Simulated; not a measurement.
Values are calculated unless marked as measured or tabulated.
Question: Species: Ra6+. Configuration: [Hg] 6p2. Level of theory: Dirac Kohn-Sham, B86b exchange with PBE correlation, spin-unpolarised, spherical densities, finite nucleus; open shells fill j = l - 1/2 first; Fermi nuclear charge, rms radius 5.7211 fm (a radial shooting solver on a logarithmic mesh with Libxc functionals).

Spin-orbit splittings of the eigenvalues, e(l+1/2) - e(l-1/2), with zeta = 2 splitting/(2l+1) and mean radii in bohr:

| shell | occ. | splitting (eV) | zeta (eV) | <r> j=l-1/2 | <r> j=l+1/2 |
|---|---|---|---|---|---|
| 2p | 6 | 3075 | 2050 | 0.04921 | 0.05889 |
| 3p | 6 | 700.1 | 466.7 | 0.1480 | 0.1655 |
| 3d | 10 | 145.2 | 58.08 | 0.1431 | 0.1484 |
| 4p | 6 | 178.2 | 118.8 | 0.3429 | 0.3785 |
| 4d | 10 | 33.12 | 13.25 | 0.3778 | 0.3887 |
| 4f | 14 | 8.239 | 2.354 | 0.3848 | 0.3904 |
| 5p | 6 | 39.25 | 26.17 | 0.7668 | 0.8469 |
| 5d | 10 | 5.663 | 2.265 | 0.9688 | 0.9975 |
| 6p | 2 | ? | ? | 1.730 | 1.891 |

Estimate the 6p splitting.

Answer: 7.678 eV (zeta = 5.119 eV).

The run behind this took 0.14 s (wall time) on one thread (processor not recorded).
